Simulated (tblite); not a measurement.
What does the GFN2-xTB structure of `C=C[Si@@H](N=C)N([SiH3])[SiH3]` look like in three dimensions?

```
atom  x, y, z in Å
C1     2.0578   -2.3459   -0.3504
C2     0.9594   -1.9374    0.2614
Si3    0.6233   -0.1636    0.7679
N4     1.8624    0.7941    0.0248
C5     1.7597    1.7814   -0.7288
N6    -1.0041    0.2972    0.3127
Si7   -2.0581   -0.8176   -0.5160
Si8   -1.5652    1.8988    0.6977
H9     2.2295   -3.3794   -0.6137
H10    2.8372   -1.6514   -0.6156
H11    0.2020   -2.6670    0.5170
H12    0.8080    0.0486    2.2063
H13    2.6588    2.2655   -1.1038
H14    0.8044    2.2156   -1.0474
H15   -2.4640   -1.8780    0.4129
H16   -1.3519   -1.3835   -1.6679
H17   -3.2309   -0.0661   -0.9596
H18   -0.4835    2.6001    1.3870
H19   -2.7450    1.8031    1.5598
H20   -1.9051    2.5960   -0.5476
```

Any rigid rotation of these coordinates is as good. Atoms count from 1 in this order. Of the pairs four or more bonds apart, Si8···H14 is among the closest relative to their van der Waals radii: 2.96 Å, 90 % of the sum of Bondi's values. Si3 (SiH silicon) is distorted tetrahedral (angles from 104.5° to 114.0°). N6 (nitrogen bridging silicon atoms) is planar (angles 121.1°, 119.9° and 119.0°, sum 360.0°, 0.00 Å off the plane of its three neighbours). Si7 (SiH3 silicon) is tetrahedral (angles from 107.5° to 110.6°).

Bonds between heavy atoms (Å): C1=C2 1.322, C2–Si3 1.875, Si3–N4 1.733, N4=C5 1.246, Si3–N6 1.752, N6–Si7 1.744, N6–Si8 1.740.

The geometry is computed with GFN2-xTB (gas phase).

Point group: C1 (no symmetry element, even within 0.4 Å). Its GFN2-xTB frequencies are all real (lowest 27 cm⁻¹). One conformer, not necessarily the lowest (C1–C2–Si3–N4 10°, C2–Si3–N4–C5 125°, C2–Si3–N6–Si7 -1°). 3 starts were optimised and ended at 0.00, 0.80 and 1.29 kcal/mol (GFN2-xTB); the lowest of these is shown.

Hardware: one thread, Intel Xeon Platinum 8488C (x86_64) (shared host). Cost: 2.2 s of wall time. This is the geometry optimisation.
